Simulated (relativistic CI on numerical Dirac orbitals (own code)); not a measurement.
# Electric-dipole lines of Mc⁴⁸⁺

These numbers are calculated, not measured: Dirac-Coulomb-Breit CI, separate exchange-only KLI orbitals for each configuration, a model potential for QED, unscaled Slater integrals (own radial code, finite nucleus).

Configurations in the expansion (outside the closed core [Kr] 4d10): 4f14 5s2 5p5, 4f14 5s2 5p4 5d, 4f14 5s 5p6, 4f14 5s2 5p4 5f, 4f14 5s 5p5 5d, 4f14 5s2 5p4 5g, 4f14 5s 5p5 5f, 4f14 5s2 5p3 5d 5f, 4f14 5s 5p5 5g, 4f14 5s2 5p4 6s, 4f13 5s2 5p6, 4f14 5s 5p4 5d2, 4f14 5p6 5d, 4f14 5s2 5p4 6p, 4f14 5p6 5f, 4f14 5s2 5p3 5f 6s, 4f14 5s 5p4 5d 6s, 4f14 5s2 5p4 6d, 4f14 5p6 6s, 4f14 5s 5p5 6s, 4f13 5s2 5p5 5d, 4f14 5s2 5p3 5f 5g, 4f14 5s 5p4 5d 5g, 4f14 5p6 5g, 4f14 5p5 5d2, 4f14 5p4 5d3, 4f14 5p4 5d2 5f, 4f14 5p4 5d2 5g, 4f14 5s2 5p3 5d 6s, 4f14 5s2 5p2 5d2 6s, 4f14 5s2 5p2 5d 5f 6s, 4f14 5s 5p3 5d2 6s, 4f14 5s2 5p2 5d 5g 6s, 4f14 5s 5p3 5d 5f 6s, 4f14 5s2 5p3 6s2, 4f14 5s2 5p2 5d 6s2, 4f14 5s2 5p2 5f 6s2, 4f14 5s 5p3 5d 6s2, 4f14 5s2 5p2 5g 6s2, 4f14 5s 5p3 5f 6s2. Double excitations out of closed p, d and f shells are left out; levels of such configurations are missing from the list, as are those of other unlisted configurations, and high levels can miss mixing partners. These lack a partner that the ground configuration has and come out too high: 4f14 5s2 5p4 6s, 4f13 5s2 5p6, 4f14 5s2 5p4 6p, 4f14 5s2 5p4 6d, 4f13 5s2 5p5 5d.

```csv
λ vac (nm),Lower,Upper,A (s⁻¹),log gf,S velocity/length
2.1698,4f14 5s2 5p5 2P°_3/2 [1],4f14 5s2 5p4 6s 2P_3/2 [43],1.08e+13,0.48,0.98
2.4472,4f14 5s2 5p5 2P°_3/2 [1],4f14 5s2 5p4 5d 2P_3/2 [33],1.11e+13,0.60,0.86
2.4494,4f14 5s2 5p5 2P°_3/2 [1],4f14 5s2 5p4 5d 2P_1/2 [32],1.61e+13,0.46,0.88
2.4503,4f14 5s2 5p4 5f 2G°_9/2 [21],4f14 5s2 5p3 5d 5f 4F_9/2 [390],1.02e+13,0.96,0.90
2.4505,4f14 5s2 5p5 2P°_3/2 [1],4f14 5s2 5p4 5d 2D_5/2 [31],1.17e+13,0.80,0.89
2.4574,4f14 5s2 5p4 5f 4G°_11/2 [22],4f14 5s2 5p3 5d 5f 4H_13/2 [387],1.01e+13,1.11,0.87
2.4589,4f14 5s2 5p4 5f 2G°_9/2 [19],4f14 5s2 5p3 5d 5f 2H_11/2 [351],7.55e+12,0.91,0.87
2.4614,4f14 5s2 5p4 5f 4F°_7/2 [17],4f14 5s2 5p3 5d 5f 2H_9/2 [345],1.06e+13,0.98,0.88
2.7084,4f14 5s2 5p4 5d 4F_9/2 [8],4f14 5s 5p5 5d 2F°_7/2 [93],5.71e+12,0.70,1.03
2.7102,4f14 5s2 5p4 5d 2F_7/2 [5],4f14 5s 5p5 5d 2F°_5/2 [61],1.07e+13,0.85,0.99
2.7910,4f14 5s2 5p4 5d 2F_7/2 [5],4f14 5s 5p5 5d 4F°_7/2 [48],4.09e+12,0.58,1.07
4.4189,4f14 5s2 5p4 5d 2F_7/2 [5],4f14 5s2 5p4 5f 2G°_9/2 [19],1.92e+12,0.75,1.13
4.4214,4f14 5s2 5p4 5d 4D_5/2 [3],4f14 5s2 5p4 5f 4F°_7/2 [17],1.36e+12,0.50,1.09
4.8759,4f14 5s2 5p4 5f 2G°_9/2 [19],4f14 5s2 5p3 5d 5f 4G_11/2 [135],2.78e+12,1.08,0.77
4.9572,4f14 5s2 5p4 5f 4F°_7/2 [17],4f14 5s2 5p3 5d 5f 4G_9/2 [130],2.28e+12,0.92,0.78
4.9973,4f14 5s2 5p4 5f 4G°_11/2 [22],4f14 5s2 5p3 5d 5f 4H_13/2 [139],2.46e+12,1.11,0.78
5.0229,4f14 5s2 5p5 2P°_3/2 [1],4f14 5s2 5p4 5d 2D_5/2 [12],2.58e+12,0.77,0.83
5.0635,4f14 5s2 5p4 5d 4F_9/2 [8],4f14 5s2 5p4 5f 4G°_11/2 [22],1.44e+12,0.82,1.12
5.0639,4f14 5s2 5p4 5d 2F_7/2 [7],4f14 5s2 5p4 5f 2G°_9/2 [21],1.23e+12,0.67,1.10
5.1061,4f14 5s2 5p5 2P°_3/2 [1],4f14 5s2 5p4 5d 2P_3/2 [11],1.81e+12,0.45,0.75
```

Terms are leading LS components. Brackets give the number of a level in order of energy, since labels repeat. The list gives strong lines, with weight on those to low levels, among the lowest 400 of 8548 levels, so that lines to higher ones, which can be the strongest, are missing. Levels whose partners in the same complex of configurations lie outside the list can be far off, and so can their lines. Rates are taken at the computed energies, electric ones in the length gauge. A velocity-to-length ratio far from 1 marks an uncertain rate.

At this charge energies of transitions that change n are usually good to better than 1 %, and those within a shell (Δn = 0) to a few per cent.

Q: From the table, what is the radiative lifetime of 4f14 5s2 5p4 6s 2P_3/2?

A: The listed rates from this level add up to about 1.08e+13 s⁻¹, 100 % of its decay; with all channels τ = 9.28e-14 s.

LS names give the leading component of a level, which can be under half, so a name can repeat, a term be missing and a line seem to break the LS rules.

Cost: the calculation behind this took 8 s of wall time on one thread of Intel Xeon 6975P-C (Granite Rapids). The host was shared, so the time is rough.
